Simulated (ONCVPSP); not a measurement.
# iron (Fe): ONCV pseudisation with revPBE, scalar-relativistic reference atom.

* Element: Fe
* Generator: ONCVPSP 4.0.1
* Type: optimised norm-conserving Vanderbilt (ONCV)
* Functional: revPBE
* Relativity: scalar-relativistic
* Frozen core: [Ar]
* Valence charge: 8
* Reference configuration: 3d6 4s2
* Partial waves: 4s: rc 2.65 bohr, ncon 4, nbas 7, qcut 2.2 1/bohr, 2 projectors, debl 0.9 Ha; p scattering state at 0.16 Ha: rc 2.35 bohr, ncon 4, nbas 8, qcut 4 1/bohr, 2 projectors, debl 3.2 Ha; 3d: rc 1.00 bohr, ncon 5, nbas 9, qcut 12.6 1/bohr, 2 projectors, debl 3.1 Ha
* Local potential: polynomial inside 0.75 bohr (lpopt 5, dvloc0 -1 Ha)
* Core correction: Teter function, fcfact 2.5, rcfact 1.8

In the p channel the program set the typed energies aside and used 0.050, 3.250 Ha.

All-electron outer shells of the reference configuration (revPBE, scalar-relativistic, ld1.x):

```json
{"shell": "3p", "level (eV)": "-60.04", "outermost node (bohr)": "0.30", "outermost maximum (bohr)": "0.72"}
{"shell": "3d", "level (eV)": "-7.45", "outermost node (bohr)": "–", "outermost maximum (bohr)": "0.72"}
{"shell": "4s", "level (eV)": "-5.23", "outermost node (bohr)": "1.00", "outermost maximum (bohr)": "2.41"}
```

Question: Estimate the cutoffs (Ha) at which the residual kinetic energy of the hardest occupied pseudo-wave falls to 1 and 0.1 mHa per electron.

Answer: 83 Ha and 264 Ha.

Question: Does the potential have ghost states?

Answer: Ghosts flagged at negative energy: s at -198.4 eV; GHOST(+) flagged for p at 1.43 eV. A true bound ghost makes a file unfit for plane-wave use.

Question: Which valence shell sets the plane-wave cutoff?

Answer: 3d: 83 Ha for 1 mHa per electron, against 7 Ha for 4s.

Its largest configuration-test error is -920 meV (3d5 4s0). 1 of 4 tests not solved or not reliable.

Run time: the ONCVPSP run behind this took 7.2 s on one thread (processor not recorded).
